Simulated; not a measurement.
The oganesson ion Og8+, 110 electrons, occupied as [Rn] 5f14 6d(3/2: 3, 5/2: 6) 7s1 (not the ground configuration). All-electron calculation, Dirac Kohn-Sham, PBE, spin-unpolarised, spherical densities, finite nucleus; Fermi nuclear charge, rms radius 6.14 fm (estimated from 0.836 A^(1/3) + 0.57 fm). Program: a radial shooting solver on a logarithmic mesh with Libxc functionals.

Normalised radial functions P(r) = r R(r) (large component), r in bohr:

```
   r/bohr * 5f7/2, o 6d5/2 (the largest magnitude, 1.43, reaches the edge; | marks zero, & curves that meet)
 0.001037                             &
 0.001406                             &
  0.00189                             &
 0.002541                             &
 0.003417                             &
 0.004593                             &
 0.006176                             &
 0.008303                             &
  0.01125                             &
  0.01513                             *o
  0.02034                             *o
  0.02735                             * o
  0.03677                             |*  o
  0.04943                             | *  o
  0.06646                             |    *o
  0.09007                             |   o    *
   0.1211                            o|             *
   0.1628                      o      |               *
   0.2189                      o      |          *
   0.2943                          *  |o
   0.3957          *                  |         o
    0.532  *                          |       o
    0.721      *                o     |
   0.9694           o    *            |
    1.303          o             *    |
    1.752                 o          *|
    2.356                         o   *
    3.167                            o*
    4.258                             &
```

5f7/2: eigenvalue -248.22 eV, 1 radial node at r = 0.279 bohr, <r> = 0.618 bohr, 90 % of the charge inside 0.918 bohr. 6d5/2: eigenvalue -127.51 eV, 3 radial nodes at r = 0.113, 0.284, 0.646 bohr, <r> = 1.26 bohr, 90 % of the charge inside 1.79 bohr.

The run behind this took 0.24 s (wall time) on one thread (processor not recorded).
